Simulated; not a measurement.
Consider the cleavage of the Si–Si bond: `F[SiH2][SiH3]` + `C[AsH]C` → `C[As](C)[SiH3]` + `F[SiH3]`.

Program: an electronic-structure code. Geometries: PBE0-D4/def2-TZVP. ΔE: electronic, gas phase. CBS: MP2 limit from def2 TZ/QZ plus the TZ coupled-cluster correction, frozen cores. This one scheme is used for every species. Functionals use def2-TZVPP. For As outer-core shells are correlated without core-valence functions, which leaves a few kJ/mol of doubt a bond. Scalar relativity is left out up to krypton.

Is it downhill or uphill in electronic energy at CCSD(T)/CBS, and by how much? (Best estimate.)

Computed: Downhill: ΔE = -8.4 kcal/mol.

What do these levels give: PBE-D4, r2SCAN-D4, BHLYP-D4, PBE-QIDH, revPBE, CAM-B3LYP, LC-ωPBE, HF/def2-SVP, CCSD/def2-SVP, HF/def2-TZVPP, SCS-MP2/def2-TZVPP, CCSD(T)/def2-TZVPP? (Estimate.)

Computed: PBE-D4 -6.4, r2SCAN-D4 -7.1, BHLYP-D4 -8.2, PBE-QIDH -7.9, revPBE -4.9, CAM-B3LYP -6.2, LC-ωPBE -5.8, HF/def2-SVP -6.9, CCSD/def2-SVP -7.3, HF/def2-TZVPP -6.9, SCS-MP2/def2-TZVPP -9.5, CCSD(T)/def2-TZVPP -8.1 kcal/mol.

Largest T1 diagnostic among the species: 0.012.

Leaving LDA and LC-ωPBE aside and taking each functional with its dispersion term where it has one, the values, not all of them listed here, spread over 2.7 kcal/mol, from ωB97M-V to B97M-V. At CCSD(T), def2-SVP lies +0.9 kcal/mol from the extrapolated value and def2-TZVPP +0.3 kcal/mol. From BLYP to BHLYP (50 % exact exchange), in def2-TZVPP and without D4, ΔE moves by −1.2 kcal/mol.

Wall-clock times of runs on species here (5 to 13 atoms): PBE-D4/def2-TZVPP single point (4 runs), 0.65 to 3.6 s each; r2SCAN-D4/def2-TZVPP single point (4 runs), 1.4 to 8 s each; wB97M-V/def2-TZVPP single point (4 runs), 2.7 to 18 s each; PBE0-D4/def2-TZVP vibrational analysis (4 runs), 7.5 s to 3.1 min each. They ran on 2 to 4 threads (processor not recorded). The program was a development build.
